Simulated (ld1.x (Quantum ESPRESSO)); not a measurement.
## Plane-wave convergence, TM potential for Np

* Element: neptunium
* Generator: ld1.x (Quantum ESPRESSO) 7.5
* Type: norm-conserving Troullier–Martins (Kleinman–Bylander form)
* Functional: LDA (PZ)
* Relativity: scalar-relativistic
* Frozen core: [Xe] 4f14 5d10
* Valence charge: 15
* Reference configuration: 5f4 6s2 6p6 6d1.5 7s1.5 7p0
* Partial waves: 6p (bound): rc 1.70 bohr; 6d (bound): rc 3.30 bohr; 5f (bound): rc 2.28 bohr; 6s (bound): rc 1.45 bohr
* Local potential: the s channel
* Core correction: Bessel-smoothed model core inside 1.30 bohr

Occupied shells without a wave of their own: 7s. They enter only through the test configuration that unscreens the potential, and ld1.x also counts them in the model core charge.

The pseudo-atom Hamiltonian at the reference potential is diagonalised in spherical Bessel functions j_l(qr) that vanish at 20 bohr, with q² up to the cutoff. All-electron valence levels (Ry): 6p -1.7429, 7p -0.0851, 6d -0.1605, 5f -0.2932, 6s -3.6555, 7s -0.3178.

Question: How do the lowest levels (Ry) of each channel move with the cutoff, and are there ghosts?

Answer:

```
cutoff (Ry)     p #1     p #2     d #1    d #2     f #1    f #2     s #1     s #2  Σ f·Δε (mRy)
          8  -1.6184  -0.0773  -0.1553  0.0511   0.0949  0.2004  -2.9843  -0.2343        3782.3
         12  -1.6342  -0.0779  -0.1604  0.0507   0.0949  0.1998  -3.3517  -0.2756        2882.7
         18  -1.7041  -0.0824  -0.1605  0.0506   0.0948  0.1986  -3.5808  -0.3104        1952.6
         25  -1.7366  -0.0853  -0.1605  0.0506   0.0945  0.1944  -3.6062  -0.3170        1695.7
         35  -1.7389  -0.0856  -0.1605  0.0506   0.0038  0.0966  -3.6175  -0.3178        1295.1
         45  -1.7411  -0.0857  -0.1605  0.0506  -0.2170  0.0955  -3.6416  -0.3204         346.6
         55  -1.7425  -0.0858  -0.1605  0.0506  -0.2773  0.0954  -3.6526  -0.3221          72.7
         70  -1.7428  -0.0858  -0.1605  0.0506  -0.2926  0.0954  -3.6537  -0.3224           7.3
         90  -1.7429  -0.0858  -0.1605  0.0506  -0.2931  0.0954  -3.6548  -0.3225           2.5
        110  -1.7429  -0.0858  -0.1605  0.0506  -0.2932  0.0954  -3.6554  -0.3226           0.4
        140  -1.7429  -0.0858  -0.1605  0.0506  -0.2932  0.0954  -3.6555  -0.3226           0.1
        400  -1.7429  -0.0858  -0.1605  0.0506  -0.2932  0.0954  -3.6555  -0.3226           0.0
```

Result: no extra level below or beside the all-electron valence levels (p, d, f, s tested); 10 mRy is reached at 70 Ry and 1 mRy at 110 Ry.

ld1.x takes every shell without a wave as core, so the model core holds the 7s electrons as well and exchange and correlation see them twice. This cancels in the reference configuration, but the file is broken for other ones, and its errors say nothing about a proper core correction. Its largest configuration-test error is -543 meV.

Run time: the calculation behind this took 2.5 s on one thread (processor not recorded).
